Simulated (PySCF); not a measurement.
Br$_{2}$Zn, triplet, geometry from GFN2-xTB (such geometries of metal compounds can be far from the true shape) (a higher spin typed on purpose: for a closed-shell molecule this is an excited state). Base run: M062X/def2-SV(P) (PySCF).

Here is a job for PySCF.
```python
from pyscf import gto, scf, dft

mol = gto.M(
    atom='''
Zn   -0.65103938   -0.87546759   -1.10303552
Br    0.14629806    1.61838306   -0.43563739
Br    0.41173569   -0.86798227    1.38109641
''',
    basis='def2-sv(p)',
    spin=2,
    verbose=4,
)

mf = dft.UKS(mol)
mf.xc = 'm062x'
mf.kernel()
```

Each row names what was changed in the base input (with any setting that the change needs).

```csv
change,ΔE vs base (eV),<S^2>,SCF cycles,dipole (D)
base,0.00,2.008,12,3.27
charge = 2; multiplicity = 3,…,…,16,-
charge = 1; multiplicity = 4,10.44,3.763,15,-
charge = -1; multiplicity = 2; reference = restricted open-shell,-3.03,0.750,11,-
charge = 0; multiplicity = 7,…,…,26,…
reference = restricted open-shell,…,2.000,12,…
charge = 0; multiplicity = 1,0.40,0.000,19,7.62
charge = 0; multiplicity = 5,8.54,6.010,25,2.58
charge = 2; multiplicity = 3; reference = restricted open-shell,24.41,2.000,13,-
charge = 1; multiplicity = 2,8.72,0.757,14,-
charge = -1; multiplicity = 2,-3.05,0.754,12,-
```

Question: What belongs in the gaps?

Answer: 
- charge = 2; multiplicity = 3, ΔE vs base (eV): 24.30
- charge = 2; multiplicity = 3, <S^2>: 2.015
- charge = 0; multiplicity = 7, ΔE vs base (eV): 18.19
- charge = 0; multiplicity = 7, <S^2>: 12.011
- charge = 0; multiplicity = 7, dipole (D): 8.96
- reference = restricted open-shell, ΔE vs base (eV): 0.06
- reference = restricted open-shell, dipole (D): 3.32

Open shells are given as the SCF converged; they aren't shown to be the lowest states, and a large step between rows can be another state.

All states are at the same geometry, so the differences are vertical. Another spin state of an ion may lie lower. Anions depend strongly on diffuse functions, and one that lies above the neutral species isn't bound at this level. A row whose <S^2> is well above S(S+1) is a mixture of spin states.
